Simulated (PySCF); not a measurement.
## Steps of a relaxation of La(CH3)3

La(CH3)3 (singlet; a saddle point, relaxed within its symmetry). PySCF 2.14.0, RKS PBE0, La lcecp-1-SVP with ECP46, C def2-SVP, H def2-SVP; non-relativistic Hamiltonian with scalar-relativistic core potentials where named; density fitting; no spin-orbit coupling. Origin of the start: template. Columns: position (Å) and force (eV/Å). Energies are counted from the last step; some of the 11 steps are shown. Forces carry noise of the integration grid, about 0.01 to 0.03 eV/Å.

Run from Python with OMP_NUM_THREADS=2. Where DIIS fails, smearing, a level shift and second-order steps follow.
It took 51 s on 2 threads of Arm Neoverse V2, on a shared host, from the converged density of the start.

```xyz
13
step 0  E = 0.136 eV
La    0.0000    0.0000    0.0000     0.00    0.00    0.00
C     2.5460    0.0000    0.0000    -1.38   -0.13    0.00
H     2.9093    0.5138   -0.8900     0.41    0.27   -0.36
H     2.9093    0.5138    0.8900     0.41    0.27    0.36
H     2.9093   -1.0277    0.0000     0.40   -0.42    0.00
C    -1.2730    2.2049    0.0000     0.80   -1.13    0.00
H    -1.8996    2.2626   -0.8900    -0.44    0.22   -0.36
H    -1.8996    2.2626    0.8900    -0.44    0.22    0.36
H    -0.5647    3.0334    0.0000     0.17    0.56    0.00
C    -1.2730   -2.2049    0.0000     0.58    1.26    0.00
H    -1.0096   -2.7764   -0.8900     0.03   -0.49   -0.36
H    -1.0096   -2.7764    0.8900     0.03   -0.49    0.36
H    -2.3446   -2.0057    0.0000    -0.57   -0.13    0.00
```

```xyz
13
step 3  E = 0.002 eV
La    0.0000    0.0000    0.0000     0.00    0.00    0.00
C     2.5074   -0.0080    0.0000     0.05   -0.02    0.00
H     2.9385    0.5147   -0.8803     0.00   -0.01    0.02
H     2.9385    0.5147    0.8803     0.00   -0.01   -0.02
H     2.9481   -1.0259    0.0000     0.02    0.03    0.00
C    -1.2468    2.1755    0.0000    -0.01    0.05    0.00
H    -1.9150    2.2875   -0.8803     0.01    0.00    0.02
H    -1.9150    2.2875    0.8803     0.01    0.00   -0.02
H    -0.5856    3.0660    0.0000    -0.04    0.00    0.00
C    -1.2606   -2.1675    0.0000    -0.04   -0.03    0.00
H    -1.0235   -2.8022   -0.8803    -0.01    0.01    0.02
H    -1.0235   -2.8022    0.8803    -0.01    0.01   -0.02
H    -2.3625   -2.0402    0.0000     0.02   -0.03    0.00
```

```xyz
13
step 7  E = 0.000 eV
La    0.0000    0.0000    0.0000     0.00    0.00    0.00
C     2.5167   -0.0165    0.0000    -0.01   -0.01    0.00
H     2.9415    0.5129   -0.8789    -0.01    0.00    0.00
H     2.9415    0.5129    0.8789    -0.01    0.00    0.00
H     2.9781   -1.0242    0.0000     0.00    0.00    0.00
C    -1.2440    2.1878    0.0000     0.01    0.00    0.00
H    -1.9149    2.2910   -0.8789     0.00   -0.01    0.00
H    -1.9149    2.2910    0.8789     0.00   -0.01    0.00
H    -0.6020    3.0912    0.0000     0.00    0.00    0.00
C    -1.2727   -2.1712    0.0000     0.00    0.01    0.00
H    -1.0266   -2.8039   -0.8789     0.01    0.01    0.00
H    -1.0266   -2.8039    0.8789     0.01    0.01    0.00
H    -2.3760   -2.0670    0.0000     0.00    0.00    0.00
```

**Question.** Where does the relaxation end?

**Answer.** It converges at step 10 in C3h:
```xyz
13
step 10  E = 0
La    0.0000    0.0000    0.0000
C     2.5136   -0.0234    0.0000
H     2.9301    0.5126   -0.8793
H     2.9301    0.5126    0.8793
H     2.9874   -1.0251    0.0000
C    -1.2365    2.1885    0.0000
H    -1.9090    2.2812   -0.8793
H    -1.9090    2.2812    0.8793
H    -0.6059    3.0997    0.0000
C    -1.2771   -2.1651    0.0000
H    -1.0211   -2.7939   -0.8793
H    -1.0211   -2.7939    0.8793
H    -2.3815   -2.0746    0.0000
```

**Question.** How did the contacts change?

**Answer.** 
| contact | start (Å) | end (Å) |
| --- | --- | --- |
| La1–C2 (CH3) | 2.546 | 2.514 |
| La1–C6 (CH3) | 2.546 | 2.514 |
| La1–C10 (CH3) | 2.546 | 2.514 |
